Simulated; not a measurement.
Results of a calculation; reference values are marked as such.
Bk-, configuration [Rn] 5f10 7s2. Level of theory: scalar-relativistic Kohn-Sham, r2SCAN, spin-unpolarised, spherical densities, finite nucleus; meta-GGA in the generalised Kohn-Sham scheme; Fermi nuclear charge, rms radius 5.82 fm (estimated from 0.836 A^(1/3) + 0.57 fm); hard spherical wall at 6 bohr (a radial shooting solver on a logarithmic mesh with Libxc functionals).

Normalised radial functions P(r) = r R(r), r in bohr:

r              6p
0.001087   0.0029
0.001462   0.0047
0.001965   0.0074
0.002642   0.0117
0.003552   0.0184
0.004814   0.0288
0.006472   0.0439
0.008702   0.0652
0.0117     0.0930
0.01573    0.1251
0.02115    0.1537
0.02843    0.1626
0.03853    0.1269
0.05181    0.0300
0.06965   -0.1118
0.09365   -0.2177
0.1259    -0.1672
0.1693     0.0708
0.2276     0.2976
0.3084     0.1958
0.4147    -0.2183
0.5575    -0.4624
0.7496    -0.1449
1.008      0.4841
1.355      0.8673
1.822      0.7985
2.469      0.4816
3.319      0.2095
4.463      0.0652
6          0.0000

6p: eigenvalue -12.341 eV, 4 radial nodes at r = 0.0554, 0.157, 0.359, 0.805 bohr, <r> = 1.74 bohr, 90 % of the charge inside 2.56 bohr.

Cost: the run behind this took 0.22 s of wall time on one thread (processor not recorded).
